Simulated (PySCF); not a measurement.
FH4NOSi, SMILES [SiH](F)(O)N. Atoms are numbered in the order given.

```xyz
8

Si    -0.0326    -0.1816    -0.2878
N      1.4958    -0.5129     0.3725
O     -0.1287     1.4543    -0.5168
F     -1.2918    -0.5564     0.6841
H     -0.2287    -1.0022    -1.5036
H      1.9465    -1.4151     0.2840
H      1.9311     0.0835     1.0664
H     -1.0079     1.8399    -0.4473
```

Coordinates come from a ωB97X-D3(BJ)/def2-SVP optimisation. The values are those of a single conformer.

Method: PySCF with PBE0/def2-TZVPD.

Mulliken values depend strongly on the basis, most of all with diffuse functions as here. ESP charges are fitted to the potential on shells at 1.4 to 2.0 van der Waals radii. Atomic charges (e):

```
atom    IAO  Mulliken  meta-Löwdin  ESP fit
----  -----  --------  -----------  -------
Si1    1.48      0.46         1.33     0.98
N2    -0.89     -0.36        -0.75    -1.04
O3    -0.81     -0.46        -0.76    -0.65
F4    -0.56     -0.31        -0.53    -0.37
H5    -0.18     -0.02        -0.15    -0.14
H6     0.29      0.19         0.25     0.39
H7     0.29      0.20         0.25     0.42
H8     0.38      0.30         0.36     0.40
```
